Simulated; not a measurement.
Trial structure: BH2O3 (intended: SMILES [O]B(O)O), flat 2D drawing taken as the geometry.

```xyz
6

O      1.9008     0.0000     0.0000
B      0.5457     0.0000     0.0000
O     -0.1319     1.1736     0.0000
O     -0.1319    -1.1736     0.0000
H     -1.0920     1.1736     0.0000
H     -1.0908    -1.1736     0.0000
```
Charge 0, spin multiplicity 2.

Question: Describe the outcome of relaxing it with B3LYP (VWN5)/def2-TZVP, unrestricted.

Answer: After 6 energy evaluations the energy has fallen by 2.80 kcal/mol and the intended bonds are there. The end point (C2v): first-order saddle, 94i cm⁻¹. The lowest imaginary mode moves mainly H6, H5.
A push along the imaginary mode, followed by a new relaxation, changes the energy by only -0.01 kcal/mol: the bonds are those of the previous point (the two OH groups are now twisted slightly out of the plane, in opposite directions). The end point (C2): minimum.

Final geometry:
```xyz
6

O      1.8636     0.0002     0.0000
B      0.4847     0.0001     0.0000
O     -0.1112     1.2302    -0.0287
O     -0.1109    -1.2302     0.0287
H     -1.0633     1.2365    -0.1581
H     -1.0630    -1.2367     0.1581
```

Another start of this set ends 4.84 kcal/mol lower at this level (same bonds; that end against this one: another conformation or arrangement; C2v). At the end point <S²> = 0.75. Bonds are judged by distance (1.2 times the sum of covalent radii, 1.32 for bridging hydrogen, 1.5 where pieces are held stiffly; atoms across a flat four-ring of two O, N, S or halogen bridges, and doubly bridged s-block atoms, are not joined).
